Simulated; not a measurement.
Reaction (formal exchange of groups at the Si–O bond): `N[SiH2]O[SiH](N)O` + `NC[SiH3]` → `N[SiH2]C(N)[SiH3]` + `N[SiH](O)O`

Isolated molecules relaxed with PBE0-D4/def2-TZVP; ΔE leaves out vibrations. CCSD(T)/CBS adds triple-zeta CCSD(T) − MP2 to the extrapolated MP2 energy (def2 sets, frozen cores). This one scheme is used for every species. DFT in def2-TZVPP. B3LYP here is the variant with VWN-RPA as its local correlation; programs differ in this. One conformer a species, not always the lowest.

| level | ΔE (kcal/mol) | difference from CCSD(T)/CBS |
| --- | --- | --- |
| B3LYP-D4 | 32.1 | 0.8 |
| ωB97M-V | 31.5 | 0.2 |
| PBE | 27.9 | -3.4 |
| HF/def2-TZVPP | 36.4 | 5.1 |
| MP2/def2-TZVPP | 31.5 | 0.2 |
| SCS-MP2/def2-TZVPP | 32.4 | 1.1 |
| CCSD(T)/def2-TZVPP | 31.6 | 0.3 |
| SCS-MP2/def2-QZVPP | 32.3 | 1.0 |
| HF/CBS(def2) | 36.7 | 5.4 |
| CCSD/CBS(def2) | 32.0 | 0.7 |
| CCSD(T)/CBS | 31.3 | 0 |

Largest T1 diagnostic among the species: 0.011.

In def2-TZVPP, CCSD(T) changes the Hartree–Fock value by −4.9 kcal/mol (the triples alone add −0.7 kcal/mol) and MP2 changes it by −5.0 kcal/mol. From PBE to PBE0 (25 % exact exchange), in def2-TZVPP and without D4, ΔE moves by +1.7 kcal/mol.

CCSD(T)/CBS has its own doubt, a few kJ/mol and more with outer-core shells, so smaller differences from it don't rank the levels.

Wall times of runs on species here (9 to 15 atoms): PBE0-D4/def2-TZVPP single point (4 runs), 1.9 to 8.5 s each on 2 threads, plus one NVIDIA H100 GPU for 2 of the runs; PBE0-D4/def2-TZVP vibrational analysis (2 runs), 81 s to 1.7 min each on 2 threads. They ran on AMD EPYC 7R13 or Arm Neoverse V2. The hosts and some GPUs were shared, and the program was a development build.
